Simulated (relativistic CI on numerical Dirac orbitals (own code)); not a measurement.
## Line list: Forbidden lines, Cm56+

These numbers are calculated, not measured: Dirac-Coulomb-Breit CI, separate exchange-only KLI orbitals for each configuration, model QED, unscaled Slater integrals (own radial code, finite nucleus).

Configuration list (outside the closed core [Ar] 3d10): 4s2.4p6.4d4, 4s2.4p6.4d3.4f, 4s2.4p5.4d5, 4s.4p6.4d5, 4s.4p6.4d4.4f, 4s2.4p6.4d3.5s, 4s2.4p6.4d3.5d, 4s2.4p6.4d3.5g, 4p6.4d6, 4p5.4d7, 4s2.4p6.4d2.5s2, 4s2.4p6.4d.4f.5s2, 4s.4p6.4d2.4f.5s2, 4s2.4p6.4d.5s2.5d. Double excitations out of closed p, d and f shells are left out; levels of such configurations are missing from the list, as are those of other unlisted configurations, and high levels can miss mixing partners.

| λ vac (Å) | Lower | Upper | Type | A (s⁻¹) | gf | Branching (%) |
| --- | --- | --- | --- | --- | --- | --- |
| 110.18 | 4s2.4p6.4d4 5D_1 [2] | 4s2.4p6.4d4 1S_0 [19] | M1 | 7.44e+05 | 1.35e-06 | 88.2 |
| 134.09 | 4s2.4p6.4d4 5D_2 [4] | 4s2.4p6.4d4 1D_2 [18] | M1 | 1.05e+05 | 1.41e-06 | 54.8 |
| 147.97 | 4s2.4p6.4d4 5D_1 [2] | 4s2.4p6.4d4 3F_2 [15] | M1 | 1.13e+05 | 1.86e-06 | 10.5 |
| 149.50 | 4s2.4p6.4d4 3F_3 [5] | 4s2.4p6.4d4 3F_4 [17] | M1 | 9.85e+05 | 2.97e-05 | 97.9 |
| 150.07 | 4s2.4p6.4d4 3H_4 [8] | 4s2.4p6.4d4 3D_3 [26] | M1 | 4.96e+05 | 1.17e-05 | 10.9 |
| 151.87 | 4s2.4p6.4d4 5D_2 [4] | 4s2.4p6.4d4 3F_2 [16] | M1 | 9.21e+05 | 1.59e-05 | 25.1 |
| 153.88 | 4s2.4p6.4d4 5D_3 [9] | 4s2.4p6.4d4 3F_2 [25] | M1 | 1.51e+06 | 2.69e-05 | 25.3 |
| 155.15 | 4s2.4p6.4d4 3F_3 [5] | 4s2.4p6.4d4 3F_2 [16] | M1 | 2.72e+06 | 4.91e-05 | 74.2 |
| 159.01 | 4s2.4p6.4d4 5D_2 [6] | 4s2.4p6.4d4 3D_1 [22] | M1 | 3.83e+06 | 4.35e-05 | 40.5 |
| 159.39 | 4s2.4p6.4d4 5D_0 [7] | 4s2.4p6.4d4 3D_1 [22] | M1 | 3.40e+06 | 3.88e-05 | 36.0 |
| 161.14 | 4s2.4p6.4d4 3H_4 [8] | 4s2.4p6.4d4 3G_5 [23] | M1 | 6.81e+05 | 2.92e-05 | 17.2 |
| 164.94 | 4s2.4p6.4d4 3D_1 [12] | 4s2.4p6.4d4 3F_2 [25] | M1 | 6.39e+05 | 1.30e-05 | 10.7 |
| 165.28 | 4s2.4p6.4d4 5D_2 [6] | 4s2.4p6.4d4 3F_3 [21] | M1 | 4.47e+06 | 1.28e-04 | 56.8 |
| 165.51 | 4s2.4p6.4d4 3F_3 [13] | 4s2.4p6.4d4 3D_3 [26] | M1 | 1.76e+06 | 5.06e-05 | 38.8 |
| 166.67 | 4s2.4p6.4d4 3F_4 [3] | 4s2.4p6.4d4 3F_3 [13] | M1 | 1.66e+06 | 4.85e-05 | 74.4 |
| 167.19 | 4s2.4p6.4d4 5D_2 [4] | 4s2.4p6.4d4 3F_2 [15] | M1 | 9.21e+05 | 1.93e-05 | 85.6 |
| 167.23 | 4s2.4p6.4d4 3H_5 [10] | 4s2.4p6.4d4 3H_6 [24] | M1 | 1.75e+06 | 9.53e-05 | 53.7 |
| 167.73 | 4s2.4p6.4d4 3G_4 [14] | 4s2.4p6.4d4 3D_3 [26] | M1 | 6.20e+05 | 1.83e-05 | 13.7 |
| 168.19 | 4s2.4p6.4d4 3F_3 [13] | 4s2.4p6.4d4 3F_2 [25] | M1 | 1.80e+06 | 3.81e-05 | 30.1 |
| 168.48 | 4s2.4p6.4d4 3H_5 [10] | 4s2.4p6.4d4 3G_5 [23] | M1 | 1.05e+06 | 4.91e-05 | 26.4 |
| 169.69 | 4s2.4p6.4d4 3F_2 [15] | 4s2.4p6.4d4 3D_3 [26] | M1 | 7.82e+05 | 2.36e-05 | 17.2 |
| 171.44 | 4s2.4p6.4d4 5D_2 [4] | 4s2.4p6.4d4 3F_3 [13] | M1 | 6.01e+04 | 1.85e-06 | 2.7 |
| 172.06 | 4s2.4p6.4d4 3H_4 [8] | 4s2.4p6.4d4 5D_4 [20] | M1 | 4.95e+06 | 1.98e-04 | 69.8 |
| 172.15 | 4s2.4p6.4d4 5D_1 [2] | 4s2.4p6.4d4 5D_0 [7] | M1 | 7.85e+06 | 3.49e-05 | 100.0 |
| 172.16 | 4s2.4p6.4d4 1I_6 [11] | 4s2.4p6.4d4 3H_6 [24] | M1 | 1.50e+06 | 8.66e-05 | 46.1 |
| 172.50 | 4s2.4p6.4d4 3F_2 [15] | 4s2.4p6.4d4 3F_2 [25] | M1 | 1.63e+06 | 3.63e-05 | 27.3 |
| 172.60 | 4s2.4p6.4d4 5D_1 [2] | 4s2.4p6.4d4 5D_2 [6] | M1 | 4.90e+06 | 1.09e-04 | 82.0 |
| 172.79 | 4s2.4p6.4d4 5D_3 [9] | 4s2.4p6.4d4 3F_3 [21] | M1 | 2.66e+06 | 8.32e-05 | 33.7 |
| 173.20 | 4s2.4p6.4d4 3F_3 [5] | 4s2.4p6.4d4 3G_4 [14] | M1 | 6.75e+05 | 2.73e-05 | 97.6 |
| 173.48 | 4s2.4p6.4d4 1I_6 [11] | 4s2.4p6.4d4 3G_5 [23] | M1 | 7.59e+05 | 3.77e-05 | 19.1 |
| 174.12 | 4s2.4p6.4d4 5D_3 [9] | 4s2.4p6.4d4 5D_4 [20] | M1 | 1.62e+06 | 6.65e-05 | 22.9 |
| 174.96 | 4s2.4p6.4d4 5D_2 [4] | 4s2.4p6.4d4 3D_1 [12] | M1 | 3.22e+06 | 4.43e-05 | 99.4 |
| 175.63 | 4s2.4p6.4d4 3F_3 [5] | 4s2.4p6.4d4 3F_3 [13] | M1 | 5.07e+05 | 1.64e-05 | 22.6 |
| 177.04 | 4s2.4p6.4d4 3F_4 [3] | 4s2.4p6.4d4 3H_5 [10] | M1 | 1.74e+06 | 9.00e-05 | 99.9 |
| 178.89 | 4s2.4p6.4d4 3D_1 [12] | 4s2.4p6.4d4 3D_1 [22] | M1 | 1.84e+06 | 2.64e-05 | 19.4 |
| 180.46 | 4s2.4p6.4d4 3H_5 [10] | 4s2.4p6.4d4 5D_4 [20] | M1 | 3.15e+05 | 1.38e-05 | 4.4 |
| 181.69 | 4s2.4p6.4d4 3G_4 [14] | 4s2.4p6.4d4 3G_5 [23] | M1 | 1.47e+06 | 8.01e-05 | 37.1 |
| 185.51 | 4s2.4p6.4d4 3P_0 [1] | 4s2.4p6.4d4 5D_1 [2] | M1 | 3.62e+06 | 5.60e-05 | 100.0 |
| 185.94 | 4s2.4p6.4d4 3F_4 [3] | 4s2.4p6.4d4 3H_4 [8] | M1 | 3.27e+06 | 1.52e-04 | 89.5 |
| 189.40 | 4s2.4p6.4d4 5D_2 [4] | 4s2.4p6.4d4 5D_3 [9] | M1 | 1.47e+06 | 5.55e-05 | 40.8 |
| 192.54 | 4s2.4p6.4d4 3F_2 [16] | 4s2.4p6.4d4 3F_2 [25] | M1 | 2.30e+05 | 6.39e-06 | 3.8 |
| 194.01 | 4s2.4p6.4d4 3G_4 [14] | 4s2.4p6.4d4 3F_3 [21] | M1 | 3.08e+05 | 1.22e-05 | 3.9 |
| 194.53 | 4s2.4p6.4d4 3F_3 [5] | 4s2.4p6.4d4 5D_3 [9] | M1 | 2.11e+06 | 8.39e-05 | 58.5 |
| 197.17 | 4s2.4p6.4d4 3F_3 [5] | 4s2.4p6.4d4 3H_4 [8] | M1 | 3.80e+05 | 1.99e-05 | 10.4 |
| 199.33 | 4s2.4p6.4d4 5D_2 [4] | 4s2.4p6.4d4 5D_2 [6] | M1 | 9.61e+05 | 2.86e-05 | 16.1 |

Terms are leading LS components. Brackets give the number of a level in order of energy, since labels repeat. The list gives strong lines, with weight on those to low levels, among the lowest 200 of 2007 levels, so that lines to higher ones, which can be the strongest, are missing. Levels whose partners in the same complex of configurations lie outside the list can be far off, and so can their lines. Rates are taken at the computed energies, electric ones in the length gauge.

At this charge energies of transitions that change n are usually good to better than 1 %, and those within a shell (Δn = 0) to a few per cent.

LS names give the leading component of a level, which can be under half, so a name can repeat, a term be missing and a line seem to break the LS rules.

The calculation behind this took 1.1 s of wall time on one thread of Intel Xeon 6975P-C (Granite Rapids). The host was shared with other jobs, which can slow a run.
